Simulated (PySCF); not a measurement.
Compound: C₆H₈F₃P.
Z-matrix (Å and degrees, PBE0-D3(BJ)/def2-SVP geometry), rows numbered from 1:
```
F 
C   1  1.3383
F   2  1.3342  1  107.26
F   2  1.3429  1  106.85  3  -114.64
C   2  1.5032  1  111.04  3   123.02
P   5  1.8731  2  115.04  1  -177.92
C   6  1.8765  5   95.49  2  -176.46
C   7  1.5016  6  106.20  5    83.58
C   8  1.3373  7  116.62  6    11.66
C   9  1.5005  8  116.64  7    -0.11
H   5  1.1005  2  106.75  1   -59.05
H   5  1.1012  2  108.31  1    57.04
H   7  1.1029  6  110.62  5   -39.79
H   7  1.1048  6  109.47  5  -156.21
H   8  1.0947  7  120.78  6  -170.62
H   9  1.0947  8  122.53  7   177.79
H  10  1.1010  6  110.04  5    42.61
H  10  1.1048  6  109.32  5   158.91
```

All values: PBE0/pcSseg-1 (PySCF, non-relativistic), on one gas-phase PBE0-D3(BJ)/def2-SVP geometry that isn't relaxed in the solvent. The solvent is an IEF-PCM continuum (Bondi radii, 1.10 Å for H, scaled by 1.2). Specific hydrogen bonds and non-electrostatic terms are outside this model.

Gas phase at PBE0/pcSseg-1: HOMO -7.11 eV, LUMO 0.03 eV, dipole 2.98 D.

Problem. What does the continuum do to the energy, the frontier levels and the dipole at PBE0/pcSseg-1 in benzene and water?

Solution. 
| solvent | ε | E(solvent) − E(gas) (kcal/mol) | polarisation term (kcal/mol) | distortion of the solute (kcal/mol) | HOMO (eV) | LUMO (eV) | dipole (D) |
| --- | --- | --- | --- | --- | --- | --- | --- |
| benzene | 2.271 | -2.06 | -2.18 | 0.12 | -7.05 | 0.19 | 3.30 |
| water | 78.36 | -4.74 | -5.46 | 0.72 | -7.04 | 0.31 | 3.73 |

Polarisation term: ½ Σ q·V over the induced surface charges. Distortion: the rise of the solute's own energy as its density leaves the gas-phase optimum. From benzene to water the lowering changes by a factor 2.30, Onsager's factor (ε − 1)/(2ε + 1) by 2.14 and ε itself by 34.5.

Problem. Which radius a makes the point-dipole formula ΔE = −[(ε − 1)/(2ε + 1)]·μ²/a³ give the value in water, with the gas-phase dipole?

Solution. μ = 1.173 au and |ΔE| = 0.00755 Eh give a = 2.37 Å; the farthest nucleus lies 3.55 Å from the centroid of the nuclei, so such a sphere wouldn't even hold the nuclei. The formula assumes a rigid point dipole at the centre of a sphere.

Problem. Which IAO charges (PBE0/pcSseg-1) respond most in benzene (means over atoms taken as equivalent)?

Solution. 
| atoms | environment | gas (e) | solvent (e) | change |
| --- | --- | --- | --- | --- |
| P6 | phosphine phosphorus | +0.483 | +0.471 | -0.012 |
| H11/H12 | methylene hydrogen | +0.166 | +0.171 | +0.005 |
| H15/H16 | vinylic hydrogen | +0.151 | +0.154 | +0.003 |
| C8/C9 | alkene CH carbon | -0.159 | -0.162 | -0.003 |
| H13/H14/H17/H18 | methylene hydrogen | +0.156 | +0.159 | +0.003 |
| F1/F3/F4 | fluorine of a CF3 group | -0.285 | -0.288 | -0.003 |
| C5 | sp3 carbon bound to phosphorus | -0.493 | -0.494 | -0.001 |
| C7/C10 | sp3 carbon bound to phosphorus | -0.444 | -0.444 | 0.000 |

Run times: 3 timed runs behind this (PBE0/pcSseg-1 NMR shielding; inputs of 18 atoms) took 40 to 44 s of wall time each, on one thread of Arm Neoverse V2. The hosts were shared with other jobs.
